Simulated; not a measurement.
Intended: C2H5O, doublet, geometry from GFN2-xTB, the program with CCSD/3-21G.

Input for the program:
Input:
```yaml
crystal:
  periodic: [false, false, false]
  atoms:
    - {symbol: C, position: [1.04702423, -0.59223895, -0.00777807]}
    - {symbol: C, position_ang: [-0.03347402, 0.48724638, -0.00125755]}
    - {symbol: O, position_ang: [-1.28388096, 0.10423663, 0.01153808]}
    - {symbol: H, position_ang: [0.14630463, 1.19711565, 0.84988787]}
    - {symbol: H, position_ang: [0.13049038, 1.19161575, -0.86013050]}
    - {symbol: H, position_ang: [2.03677195, -0.14399609, -0.01837294]}
    - {symbol: H, position_ang: [0.94621468, -1.22151079, 0.87382587]}
    - {symbol: H, position_ang: [0.92996477, -1.22716220, -0.88330116]}
basis:
  gaussian:
    orbitals: 3-21G.json
magnetization: {spin_polarized: true, initial_magnetization: 1}
correlation: {method: ccsd}
```
The basis file holds 3-21G in the JSON format of the Basis Set Exchange.

Output, abridged:

```
Error: invalid value for `crystal.atoms`: an atom of a molecule in open space has symbol and position_ang alone
```

**Question.** What went wrong, and how is it mended?

**Answer.** position was typed without its unit. The program stops before any SCF cycle: `Error: invalid value for 'crystal.atoms': an atom of a molecule in open space has symbol and position_ang alone`. Mend: position_ang.
```diff
   atoms:
-    - {symbol: C, position: [1.04702423, -0.59223895, -0.00777807]}
+    - {symbol: C, position_ang: [1.04702423, -0.59223895, -0.00777807]}
```
The mended run converges to -152.90195 Eh.
